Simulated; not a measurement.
The numbers below are computed, except where a source is named.
All-electron atom: neutral roentgenium in [Rn] 5f14 6d10 7p1 (a chosen configuration; the ground configuration is not known).

Code: a radial shooting solver on a logarithmic mesh with Libxc functionals. Model: scalar-relativistic Kohn-Sham, r2SCAN, spin-polarised, spherical densities, finite nucleus; open shells are filled with parallel spins first (spin-orbit coupling, left out, can overturn this in heavy ions); meta-GGA in the generalised Kohn-Sham scheme; Fermi nuclear charge, rms radius 6.05 fm (estimated from 0.836 A^(1/3) + 0.57 fm).

Energy parts (eV):
total: -1245921.40
kinetic: 1635932.32
electron-nucleus: -3308918.88
Hartree: 445304.79
exchange-correlation: -18239.63

Orbitals (lengths in bohr, moments of r in powers of bohr; <r^-3> diverges for s and p1/2):
orbital,occ.,eigenvalue (eV),<r>,<1/r>,<r^4>,<r^-3>
1s up,1,-187669.9,0.009981,182.8,6.598e-08,-
1s down,1,-187669.8,0.009981,182.8,6.598e-08,-
2s down,1,-38073.06,0.04189,43.18,8.077e-06,-
2s up,1,-38073.06,0.04189,43.18,8.077e-06,-
2p down,3,-28792.28,0.04205,30.99,9.651e-06,111200
2p up,3,-28792.27,0.04205,30.99,9.651e-06,111200
3s up,1,-10192.78,0.1093,15.42,0.0002871,-
3s down,1,-10192.78,0.1093,15.42,0.0002871,-
3p up,3,-7708.193,0.1187,12.13,0.0004213,29210
3p down,3,-7708.191,0.1187,12.13,0.0004213,29210
3d down,5,-6165.459,0.1095,10.92,0.0003402,2590
3d up,5,-6165.458,0.1095,10.92,0.0003402,2590
4s up,1,-2900.760,0.2332,6.737,0.005364,-
4s down,1,-2900.759,0.2332,6.737,0.005364,-
4p up,3,-2095.151,0.2608,5.512,0.008624,8457
4p down,3,-2095.149,0.2608,5.512,0.008624,8457
4d up,5,-1505.468,0.2696,4.929,0.01053,707.1
4d down,5,-1505.467,0.2696,4.929,0.01053,707.1
4f up,7,-954.5520,0.2564,4.565,0.009680,165.4
4f down,7,-954.5508,0.2564,4.565,0.009680,165.4
5s up,1,-742.2972,0.4629,3.167,0.07945,-
5s down,1,-742.2950,0.4629,3.167,0.07945,-
5p up,3,-477.1825,0.5338,2.604,0.1434,2363
5p down,3,-477.1812,0.5337,2.604,0.1434,2363
5d up,5,-263.2435,0.6028,2.225,0.2482,174.8
5d down,5,-263.2396,0.6028,2.225,0.2482,174.8
6s up,1,-130.1227,0.9549,1.432,1.459,-
6s down,1,-130.1149,0.9551,1.431,1.461,-
5f up,7,-66.6043,0.7299,1.780,0.6587,29.30
5f down,7,-66.5990,0.7299,1.780,0.6589,29.30
6p down,3,-60.0886,1.202,1.092,3.849,451.5
6p up,3,-60.0627,1.202,1.093,3.855,451.9
6d up,5,-8.9867,1.821,0.7156,28.73,17.38
6d down,5,-8.8831,1.796,0.7227,25.86,17.73
7p up,1,-2.0915,4.487,0.2794,994.7,20.72

The highest occupied level is 7p up at -2.092 eV. The electron density at the nucleus is 3.695e+07 e/bohr^3 (large components only). The density falls to 0.001 e/bohr^3 at r = 4.69 bohr.

The run behind this took 0.33 s on one thread (processor not recorded).
